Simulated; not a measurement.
Species: Ar3+. Configuration: [Ne] 3s2 3p3 (the NIST ground configuration).

Method: scalar-relativistic Kohn-Sham, SCAN, spin-polarised, spherical densities, finite nucleus; open shells are filled with parallel spins first; meta-GGA in the generalised Kohn-Sham scheme; Fermi nuclear charge, rms radius 3.4274 fm; computed with a radial shooting solver on a logarithmic mesh with Libxc functionals.

Energy parts (eV):
total: -14323.913
kinetic: 14402.501
electron-nucleus: -33489.542
Hartree: 5574.448
exchange-correlation: -811.320

Orbitals (lengths in bohr, moments of r in powers of bohr; r(max) is where P^2 peaks):
orbital  occ.  eigenvalue (eV)   r(max)      <r^4>
1s up       1        -3185.978  0.05608  0.0002534
1s down     1        -3184.879  0.05607  0.0002530
2s up       1        -350.8750   0.3375    0.07278
2s down     1        -350.2516   0.3379    0.07196
2p up       3        -282.0035   0.2804    0.06467
2p down     3        -280.7893   0.2811    0.06381
3s up       1         -69.0222    1.132      5.579
3s down     1         -62.6842    1.133      5.987
3p up       3         -52.4191    1.197      7.958

The highest occupied level is 3p up at -52.419 eV. Summed over all electrons, <r^2> = 11.96 bohr^2, which gives a Langevin (diamagnetic) susceptibility term of -9.48 x 10^-6 cm^3/mol. The spin density at the nucleus is 0.2475 e/bohr^3 (1s -0.8667, 2s 0.6920, 3s 0.4222). The electron density at the nucleus is 4354 e/bohr^3 (large components only). The density falls to 0.001 e/bohr^3 at r = 2.95 bohr.

Empty levels of this run are not shown, since the potential may be unsettled where no density lies.

Timing: the run behind this needed 0.19 s (wall time) on one thread (processor not recorded).
